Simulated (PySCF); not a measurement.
C2H7N2, SMILES C(CN)[NH], multiplicity 2.

The structure is a stationary point at PBE0-D3(BJ)/def2-SVP. The isomer is the one that the SMILES or the coordinates give; other isomers of the formula were not compared. The values are those of a single conformer.

Computed with r2SCAN/def2-TZVP in PySCF.

Isolated molecule, no solvent.

Computed frontier levels, dipole moment and polarisability:
```
Quantity                                                                                                        Result
---------------------------------------------------------------------------------------------  -----------------------
α spin, highest occupied and lowest empty level                                                      -5.95 and 0.91 eV
β spin, highest occupied and lowest empty level                                                     -5.91 and -2.95 eV
dipole moment                                                                                                   2.37 D
quadrupole, principal values (traceless, Buckingham form, about the centre of nuclear charge)    -8.95, 1.68, 7.27 D·Å
mean static polarisability                                                                        42.4 bohr³ (6.28 Å³)
polarisability, principal values                                                                36.2, 41.2, 49.8 bohr³
⟨S²⟩                                                                                           0.756 (pure state 0.75)
```
